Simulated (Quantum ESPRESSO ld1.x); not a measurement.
Np II, configuration [Hg] 5f4 6p5.5 6d1 7s1.5 (fractional occupations, a model configuration). Calculated with ld1.x of Quantum ESPRESSO 7.5: Dirac Kohn-Sham, OLYP, spin-unpolarised, spherical densities, point nucleus; open shells are shared between the two j in proportion to 2j + 1.

Radial electron density D(r) = 4 pi r^2 rho(r):

```
   r/bohr * D(r) (the largest magnitude, 178, reaches the edge; | marks zero)
0.0008862 |      *
  0.00123 |         *
 0.001708 |              *
 0.002371 |                    *
 0.003291 |                            *
 0.004568 |                                   *
 0.006342 |                                          *
 0.008804 |                                            *
  0.01222 |                                         *
  0.01697 |                                      *
  0.02355 |                                         *
  0.03269 |                                                   *
  0.04575 |                                                      *
  0.06351 |                                              *
  0.08816 |                                               *
   0.1224 |                                                     *
   0.1699 |                                      *
   0.2358 |                                   *
   0.3274 |                                    *
   0.4545 |                  *
   0.6309 |            *
   0.8758 |        *
    1.216 |    *
    1.688 |  *
    2.362 |*
    3.279 *
    4.551 *
    6.318 *
    8.771 *
```

D(r) has 4 maxima, at r = 0.00859, 0.0416, 0.116, 0.286 bohr, and minima at 0.0178, 0.0728, 0.206 bohr, inside which lie 2.08, 10.85, 30.26 electrons.

The calculation behind this took 1.4 s of wall time on one thread of Intel Xeon at 2.6 GHz. The host was shared with other jobs.
